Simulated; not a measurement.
Ce III, configuration [Xe] 4f2 (the NIST ground configuration).

All-electron calculation, scalar-relativistic Kohn-Sham, PBE, spin-polarised, spherical densities, finite nucleus; open shells are filled with parallel spins first (spin-orbit coupling, left out, can overturn this in heavy ions); Fermi nuclear charge, rms radius 4.8771 fm. Program: a radial shooting solver on a logarithmic mesh with Libxc functionals.

Energy parts (eV):
part                      energy
total                 -241078.73
kinetic                255494.74
electron-nucleus      -583590.36
Hartree                 92711.46
exchange-correlation    -5694.57

Orbitals (lengths in bohr, moments of r in powers of bohr; <r^-3> diverges for s and p1/2; r(90%) holds 90 % of the orbital's charge):
orbital  occ.  eigenvalue (eV)      <r>      <r^2>  <r^-3>  r(90%)
1s down     1        -40272.98  0.02457  0.0008209       -  0.0443
1s up       1        -40272.98  0.02457  0.0008209       -  0.0443
2s down     1        -6453.258   0.1052    0.01306       -   0.163
2s up       1        -6453.258   0.1052    0.01306       -   0.163
2p down     3        -5780.577  0.09236    0.01041    7973   0.150
2p up       3        -5780.575  0.09236    0.01041    7973   0.150
3s up       1        -1393.361   0.2786    0.08871       -   0.409
3s down     1        -1392.930   0.2786    0.08867       -   0.409
3p up       3        -1179.376   0.2767    0.08873    1596   0.414
3p down     3        -1178.947   0.2766    0.08868    1597   0.414
3d up       5        -875.3581   0.2536    0.07580   218.7   0.396
3d down     5        -875.0248   0.2535    0.07574   218.9   0.396
4s up       1        -286.9125   0.6387     0.4603       -   0.918
4s down     1        -285.6114   0.6385     0.4599       -   0.917
4p up       3        -217.2560   0.6770     0.5211   341.1   0.985
4p down     3        -215.9307   0.6767     0.5207   341.4   0.984
4d up       5        -117.0676   0.7496     0.6522   38.13    1.13
4d down     5        -115.7095   0.7494     0.6520   38.17    1.13
5s up       1         -50.4332    1.540      2.662       -    2.21
5s down     1         -49.4605    1.548      2.691       -    2.23
5p up       3         -33.5538    1.787      3.612   47.42    2.60
5p down     3         -32.7794    1.800      3.667   46.26    2.63
5d up       0         -13.5759    2.667      8.233   2.703    4.06
4f up       2         -13.4251    1.209      1.987   3.758    2.15
5d down     0         -13.1490    2.697      8.406   2.590    4.10
6s up       0         -13.0884    3.772      15.86       -    5.36
6s down     0         -12.7649    3.778      15.90       -    5.37
4f down     0         -12.2394    1.245      2.137   3.664    2.24
6p up       0          -9.5211    4.531      22.92   7.244    6.46

The highest occupied level is 4f up at -13.425 eV. The configuration is held as typed, so some empty levels lie below it. Spin moment in Bohr magnetons: 2. The electron density at the nucleus is 3.977e+05 e/bohr^3 (large components only). Summed over all electrons, <r^2> = 43.29 bohr^2, which gives a Langevin (diamagnetic) susceptibility term of -34.3 x 10^-6 cm^3/mol. For comparison, the ionisation energy in NIST's Atomic Spectra Database is 20.197 eV (semi-empirical). In exact Kohn-Sham theory the highest level is minus the ionisation energy, but local and semilocal functionals leave it too shallow, through self-interaction and a potential that decays too fast; potentials with the right tail come closer. The density falls to 0.001 e/bohr^3 at r = 3.68 bohr.

Timing: the calculation behind this took 0.36 s on one thread (processor not recorded).
